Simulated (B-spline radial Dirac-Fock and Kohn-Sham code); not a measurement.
**Satellites and hypersatellites of the K lines of Bh⁸⁴⁺**

System: bohrium as Bh⁸⁴⁺ in the configuration [Ar] 3d5 (predicted ground configuration).

These are calculated numbers from an atomic code on a B-spline grid; the model is Dirac-Fock (average of configuration) total-energy differences with a finite nucleus, the Breit interaction including its frequency dependence, and self-energy and vacuum-polarisation corrections. Each two-hole energy is an average over J within one jj subconfiguration, not an observable level; in light atoms, where LS coupling holds, the j-resolved values are not observed lines, and for a K spectator the Kα1 hypersatellite is nearly forbidden. No correlation.

Lines without a spectator: Kα2 (K-L2) 136267.3 eV, Kα1 (K-L3) 144640.7 eV, Kβ3 (K-M2) 161149.0 eV, Kβ1 (K-M3) 163337.7 eV. Shifts in eV with one spectator hole (a dash: not computed, or left out as unreliable):

| spectator hole | Kα2 | Kα1 | Kβ3 | Kβ1 |
| --- | --- | --- | --- | --- |
| K (1s) | +1886.6 | +2239.7 | +2524.3 | +2616.5 |
| L2 (2p1/2) | +301.8 | +477.2 | – | +757.8 |
| L3 (2p3/2) | +124.0 | +175.6 | +381.8 | – |
| M2 (3p1/2) | – | +97.2 | +152.7 | +185.4 |
| M3 (3p3/2) | +27.91 | – | +93.3 | +104.7 |
